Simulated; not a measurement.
Reactions of C2H7FSSi (`C[SiH2]SCF`).

Gas-phase electronic energies from the program, PBE0-D4/def2-TZVP geometries. CBS: MP2 limit from def2 TZ/QZ plus the TZ coupled-cluster correction, frozen cores. This one scheme is used for every species. Functionals use def2-TZVPP. For Br, Se outer-core shells are correlated without core-valence functions, which leaves a few kJ/mol of doubt a bond. Scalar relativity is left out up to krypton. One conformer a species, not always the lowest.

```
                                                         reaction  MP2/CBS(def2) (eV)  ωB97M-V (eV)  CCSD(T)/CBS(def2) (eV)
                         `C[SiH2]SCF` + HBr → `C[SiH2]Br` + `FCS`               -0.43         -0.41                   -0.41
          `C[SiH2]SCF` + `BN[SiH3]` → `BN([SiH3])[SiH2]C` + `FCS`                0.14          0.14                    0.13
                `C[SiH2]SCF` + `ClBCl` → `CB(Cl)Cl` + `FCS[SiH3]`               -0.04         -0.05                   -0.04
    `C[SiH2]SCF` + `C=C(O)[SiH3]` → `FCS[SiH3]` + `C=C([SiH3])OC`                0.90          0.85                    0.85
            `C[SiH2]SCF` + `CC(Cl)Cl` → `C[SiH2]C(Cl)Cl` + `CSCF`                0.87          0.82                    0.84
               `C[SiH2]SCF` + `CC[SeH]` → `CC[Se][SiH2]C` + `FCS`               -0.06         -0.01                   -0.05
    `C[SiH2]SCF` + `O[Si](F)(F)F` → `CO[Si](F)(F)F` + `FCS[SiH3]`                1.19          1.09                    1.10
  `C[SiH2]SCF` + `F[SiH2][SiH3]` → `C[SiH2][SiH2][SiH2]F` + `FCS`                0.63          0.57                    0.54
                `C[SiH2]SCF` + `OB(O)O` → `C[SiH2]OB(O)O` + `FCS`               -0.34         -0.38                   -0.38
`C[SiH2]SCF` + `F[SiH2]O[SiH3]` → `C[SiH2]O[SiH2]F` + `FCS[SiH3]`                0.00         -0.01                   -0.01
```

Largest T1 diagnostic: 0.013, for `C=C(O)[SiH3]`.

Wall-clock times of runs on species here (2 to 15 atoms): PBE0-D4/def2-TZVPP single point (24 runs), 0.5 to 8.5 s each on 2 to 4 threads, plus one NVIDIA H100 GPU for 4 of the runs; PBE0-D4/def2-TZVP vibrational analysis (17 runs), 3.5 s to 4.7 min each on 2 to 4 threads, plus one NVIDIA H100 GPU for one of the runs. They ran on various AMD EPYC, Arm Neoverse and Intel Xeon processors (where recorded). Some hosts and some GPUs were shared with other jobs. The program was a development build.
